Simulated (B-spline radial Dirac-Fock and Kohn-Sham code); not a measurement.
**Form factor and incoherent scattering function of Db⁸⁵⁺**

System: Db⁸⁵⁺, configuration [Ar] 3d2 (predicted ground configuration).

The run's input, task.json:

```json
{"items": [{
  "Z": 105,
  "q": 85,
  "cfg": [[1, 0, 2], [2, 0, 2], [2, 1, 6], [3, 0, 2], [3, 1, 6], [3, 2, 2]],
  "A": 268,
  "rrms": 5.9599,
  "do": ["scatter"],
  "s": [0.0, 0.05, 0.1, 0.15, 0.2, 0.25, 0.3, 0.35, 0.4, 0.45, 0.5, 0.6, 0.7, 0.8, 0.9, 1.0, 1.1, 1.2, 1.4, 1.6, 1.8, 2.0, 2.5, 3.0, 3.5, 4.0, 5.0, 6.0],
  "pz": [0, 0.1, 0.2, 0.3, 0.4, 0.5, 0.6, 0.8, 1.0, 1.2, 1.4, 1.6, 1.8, 2.0, 2.5, 3.0, 4.0, 5.0, 7.0, 10.0, 15.0, 20.0, 30.0, 40.0, 60.0, 100.0],
  "hv_scatter": [2000, 5000, 8047.8, 10000, 17479.3, 20000, 50000, 100000]
}]}
```

Command: `python xray_run.py task.json out`

The computed values come from a B-spline atomic structure program: Dirac-Fock densities. f₀ is the Fourier transform of the spherical electron density, S the Waller-Hartree incoherent function, and s = sin θ/λ. The electron scattering factor follows from the Mott-Bethe formula f_e = 0.023934 Å⁻¹·(Z − f₀)/s².

```
s (Å⁻¹)      f₀       S  f_e (Å)
      0  20.000   0.000        –
   0.05  19.997   0.003  813.787
    0.1  19.987   0.014  203.470
   0.15  19.971   0.031   90.448
    0.2  19.948   0.055   50.891
   0.25  19.919   0.085   32.581
    0.3  19.884   0.122   22.635
   0.35  19.842   0.166   16.638
    0.4  19.794   0.216   12.746
   0.45  19.740   0.272   10.077
    0.5  19.680   0.335    8.168
    0.6  19.542   0.478    5.682
    0.7  19.380   0.645    4.182
    0.8  19.197   0.832    3.209
    0.9  18.992   1.040    2.541
      1  18.767   1.266    2.064
    1.1  18.523   1.508    1.711
    1.2  18.261   1.764    1.442
    1.4  17.692   2.314    1.066
    1.6  17.069   2.899    0.822
    1.8  16.406   3.507    0.654
      2  15.715   4.125    0.534
    2.5  13.940   5.652    0.349
      3  12.224   7.077    0.247
    3.5  10.680   8.353    0.184
      4   9.372   9.472    0.143
      5   7.481  11.278    0.093
      6   6.338  12.623    0.066
```

f₀ starts at the number of electrons, 20, and has fallen to half at s ≈ 3.76 Å⁻¹. The sum of ⟨r²⟩ over the electrons is 0.1758 bohr². For an ion f_e diverges as s goes to zero, because of the net charge.
